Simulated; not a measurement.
Reactions of `[AlH2][B]([SiH3])[SiH3]`.

Gas-phase electronic energies from the program, PBE0-D4/def2-TZVP geometries. CBS: MP2 limit from def2 TZ/QZ plus the TZ coupled-cluster correction, frozen cores. This one scheme is used for every species. Double bonds are as drawn, so ΔE can hold a change between cis and trans. DFT in def2-TZVPP. B3LYP here is the variant with VWN-RPA as its local correlation; programs differ in this. For Ga, Se outer-core shells are correlated without core-valence functions, which leaves a few kJ/mol of doubt a bond. Scalar relativity is left out up to krypton. One conformer a species, not always the lowest. Close contacts that the SMILES don't draw, and that count in the energies: H···Al 1.95 Å in `CB[NH][AlH2]`.

```
                                                                               reaction  B3LYP-D4 (eV)  ωB97M-V (eV)  PBE0-D4 (eV)  CCSD(T)/CBS(def2) (eV)
       `[AlH2][B]([SiH3])[SiH3]` + `[AlH2][SeH]` → `[AlH2][AlH][SeH]` + `[SiH3]B[SiH3]`          -0.03          0.04         -0.06                   -0.04
                       `[AlH2][B]([SiH3])[SiH3]` + HCl → `[AlH2][Cl]` + `[SiH3]B[SiH3]`          -1.72         -1.76         -1.62                   -1.72
      `[AlH2][B]([SiH3])[SiH3]` + `[CH3][GaH2]` → `[AlH2][CH2][GaH2]` + `[SiH3]B[SiH3]`          -0.20         -0.23         -0.13                   -0.23
       `[AlH2][B]([SiH3])[SiH3]` + `C/N=C/[SeH]` → `C/N=C\[Se][AlH2]` + `[SiH3]B[SiH3]`          -1.23         -1.23         -1.17                   -1.27
                   `[AlH2][B]([SiH3])[SiH3]` + `CBN` → `CB[NH][AlH2]` + `[SiH3]B[SiH3]`          -0.73         -0.80         -0.69                   -0.79
`[AlH2][B]([SiH3])[SiH3]` + `O[SiH2][AlH2]` → `[AlH2][O][SiH2][AlH2]` + `[SiH3]B[SiH3]`          -1.70         -1.67         -1.50                   -1.65
```

Largest T1 diagnostic: 0.015, for `[AlH2][B]([SiH3])[SiH3]`.

Wall times of runs on species here (2 to 12 atoms): PBE0-D4/def2-TZVPP single point (14 runs), 0.2 to 4.2 s each; B3LYP-D4/def2-TZVPP single point (14 runs), 0.25 to 7 s each; B97M-V/def2-TZVPP single point (11 runs), 0.7 to 14 s each; PBE0-D4/def2-TZVP relaxation (14 runs), 0.65 s to 2 min each; CCSD(T)/def2-TZVPP single point (14 runs), 0.25 s to 6.9 min each; PBE0-D4/def2-TZVP vibrational analysis (11 runs), 1.5 s to 2.8 min each. They ran on 2 to 4 threads of various Arm Neoverse and Intel Xeon processors (where recorded). Some hosts were shared, so the times are rough. The program was a development build.
